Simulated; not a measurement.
A nudged elastic band was laid between two geometries of C2H7BOS (12 atoms, charge 0, multiplicity 1).

Computed with RKS PBE-D4/def2-mTZVP.

```json
{"movable images": "7", "climbing image": "yes", "spring": "5.0 eV/Å²", "optimiser": "quadratic models (default)", "start path": "IDPP", "force threshold": "0.05 eV/Å", "iteration limit": "60", "end points": "relaxed"}
```

First end point:

```xyz
12
Properties=species:S:1:pos:R:3
C -0.809 0.611 0.987
C 0.278 -0.300 0.428
S 1.851 0.714 0.276
B 0.139 -0.769 -1.074
O -0.758 -0.234 -1.956
H -0.566 0.968 1.998
H -0.964 1.506 0.362
H -1.765 0.068 1.047
H 0.483 -1.120 1.130
H 2.666 -0.316 -0.092
H 0.857 -1.629 -1.516
H -1.335 0.446 -1.556
```

Last end point:

```xyz
12
Properties=species:S:1:pos:R:3
C -1.058 0.299 1.033
C 0.228 -0.225 0.375
S 1.464 1.176 0.349
B -0.076 -0.772 -1.085
O 0.350 -0.121 -2.193
H -0.874 0.642 2.061
H -1.488 1.138 0.466
H -1.814 -0.499 1.067
H 0.645 -1.015 1.020
H 2.567 0.410 0.104
H -0.735 -1.769 -1.245
H 0.868 0.680 -1.918
```

**Question.** Which bonds break or form, and what moves?

**Answer.** No bond is made or broken. The dihedral C1–C2–B4–H11 goes from -170 to -68°.

**Question.** Give the energies along the band, and the barrier.

**Answer.** It converged. The highest image is number 3 of 0 to 8, 1.1 kcal/mol above the first end and 3.4 kcal/mol above the last; the last end lies 2.3 kcal/mol below the first. A vibrational analysis at the climbing image gives one clearly imaginary mode, 145i cm⁻¹: a first-order saddle point.

```csv
image,path coordinate (Å),energy (kcal/mol),dihedral C1–C2–B4–H11 (°)
0,0.00,0.0,-170
1,0.44,0.3,-159
2,0.88,0.9,-146
3,1.33,1.1,-133
4,1.76,0.8,-120
5,2.19,-0.1,-107
6,2.62,-1.1,-94
7,3.05,-2.0,-81
8,3.48,-2.3,-68
```

**Question.** What is the geometry of the highest image?

**Answer.** 
```xyz
12
Properties=species:S:1:pos:R:3
C -0.908 0.448 1.027
C 0.284 -0.306 0.437
S 1.713 0.904 0.351
B 0.082 -0.832 -1.047
O -0.418 -0.052 -2.047
H -0.683 0.847 2.027
H -1.217 1.298 0.397
H -1.773 -0.225 1.119
H 0.581 -1.108 1.127
H 2.617 0.056 -0.223
H 0.374 -1.956 -1.367
H -0.574 0.872 -1.766
```

**Question.** What are the harmonic wavenumbers there?

**Answer.** 145i, 162, 200, 217, 242, 286, 530, 605, 661, 810, 837, 869, 967, 994, 1041, 1091, 1152, 1204, 1297, 1354, 1385, 1460, 1478, 2544, 2563, 2961, 3002, 3025, 3035, 3640 cm⁻¹.

The band took 5 iterations and about 120 core-seconds.

Time of the run: 61 s on 2 threads of INTEL(R) XEON(R) PLATINUM 8581C CPU @ 2.10GHz (Emerald Rapids), with other jobs on the host, peak memory 0.18 GiB.
